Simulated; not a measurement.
Species: Mg+. Configuration: [Ne] 3s1 (the NIST ground configuration). All-electron calculation, scalar-relativistic Kohn-Sham, PBEsol, spin-unpolarised, spherical densities, finite nucleus; Fermi nuclear charge, rms radius 3.057 fm. Program: a radial shooting solver on a logarithmic mesh with Libxc functionals.

Normalised radial functions P(r) = r R(r), r in bohr:

```
   r/bohr * 1s, o 3p (the largest magnitude, 2.49, reaches the edge; | marks zero, & curves that meet)
 0.004741                             o   *
 0.005388                             o   *
 0.006075                             o    *
 0.006905                             o     *
 0.007848                             o     *
  0.00892                             o      *
  0.01006                             o       *
  0.01143                             o        *
  0.01299                             o         *
  0.01476                             o          *
  0.01678                             o           *
  0.01892                             o            *
   0.0215                             o              *
  0.02444                             o               *
  0.02778                             o                *
  0.03132                             o                  *
   0.0356                             o                   *
  0.04046                             o                     *
  0.04598                             o                      *
  0.05226                             o                       *
  0.05892                             o                        *
  0.06697                             o                         *
  0.07612                             o                          *
  0.08651                             |o                         *
  0.09754                             |o                         *
   0.1109                             |o                        *
    0.126                             |o                       *
   0.1432                             |o                     *
   0.1628                             |o                   *
   0.1835                             | o                *
   0.2086                             | o             *
    0.237                             | o          *
   0.2694                             | o       *
   0.3038                             | o     *
   0.3452                             | o   *
   0.3924                             | o *
    0.446                             | &
   0.5069                             |*o
   0.5715                             |*o
   0.6495                             * o
   0.7382                             *o
    0.839                             *o
    0.946                             &
    1.075                            o*
    1.222                           o *
    1.389                          o  *
    1.579                          o  *
     1.78                         o   *
    2.023                        o    *
    2.299                       o     *
    2.613                       o     *
    2.946                       o     *
    3.348                       o     *
    3.806                       o     *
    4.325                        o    *
    4.916                         o   *
    5.543                          o  *
      6.3                           o *
     7.16                            o*
    8.138                            o*
    9.175                             &
    10.43                             &
    11.85                             &
```

1s: eigenvalue -1265.8 eV, 0 radial nodes, <r> = 0.131 bohr, 90 % of the charge inside 0.234 bohr. 3p (empty): eigenvalue -7.011 eV, 1 radial node at r = 0.940 bohr, <r> = 3.50 bohr, 90 % of the charge inside 5.35 bohr.

Time and hardware: the calculation behind this took 0.05 s of wall time on one thread (processor not recorded).
